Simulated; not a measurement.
Input: A basis named .json is the Basis Set Exchange file of that set.

Input:
```yaml
crystal:
  periodic: [false, false, false]
  atoms:
    - {symbol: C, position_ang: [-1.40200846, -0.06372100, -0.07884553]}
    - {symbol: C, position_ang: [-0.83433440, -1.40913212, -0.05532326]}
    - {symbol: C, position_ang: [0.49524471, -1.42546253, 0.01897867]}
    - {symbol: C, position_ang: [1.29915314, -0.11273744, 0.07200857]}
    - {symbol: S, position_ang: [0.10258685, 1.25806178, 0.01344965]}
    - {symbol: H, position_ang: [-1.94183446, 0.17935240, -0.99729568]}
    - {symbol: H, position_ang: [-2.04109697, 0.16848289, 0.77654600]}
    - {symbol: H, position_ang: [1.09880002, -2.33585798, 0.04717445]}
    - {symbol: H, position_ang: [1.89794005, -0.04271835, 0.98912731]}
    - {symbol: H, position_ang: [1.99647189, -0.03192885, -0.77165710]}
basis:
  gaussian:
    orbitals: def2-QZVPP.json
hamiltonian:
  xc: {name: PBE0}
total_charge: -1
```

### Question
What final total energy does it print?

### Answer
-553.33211 Eh (PBE0/def2-QZVPP). The basis has 448 functions. The run takes very roughly 24 core-seconds.
